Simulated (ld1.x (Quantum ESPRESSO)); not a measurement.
**Ra (Z = 88): RRKJ pseudisation with LDA (PZ), scalar-relativistic reference atom.**

```json
{
 "Element": "Ra (Z = 88)",
 "Generator": "ld1.x (Quantum ESPRESSO) 7.5",
 "Type": "norm-conserving RRKJ (Kleinman–Bylander form)",
 "Functional": "LDA (PZ)",
 "Relativity": "scalar-relativistic",
 "Frozen core": "[Rn]",
 "Valence charge": "2",
 "Reference configuration": "6d0 7s1 7p0 (charge +1)",
 "Partial waves": "7s (bound): rc 3.20 bohr; 6d (bound, empty): rc 2.85 bohr; 7p (bound, empty): rc 3.40 bohr",
 "Local potential": "the p channel",
 "Core correction": "Bessel-smoothed model core inside 1.30 bohr"
}
```

All-electron outer shells of the reference configuration (LDA (PZ), scalar-relativistic, ld1.x):

```
shell  level (eV)  outermost node (bohr)  outermost maximum (bohr)
   6p      -22.37                   0.98                      1.82
   7s       -7.96                   1.98                      3.80
   6d       -6.33                   1.22                      2.85
   7p       -4.78                   2.50                      5.00
```

Task: Does this generation succeed?

Result: No. ld1.x (Quantum ESPRESSO) 7.5 stopped with "compute_chi: n is too large": the Bessel-function wave could not be built (negative determinant in compute_phi), and the routine for χ then failed on it.

Time and hardware: the calculation behind this lasted 0.68 s of wall time on one thread (processor not recorded).
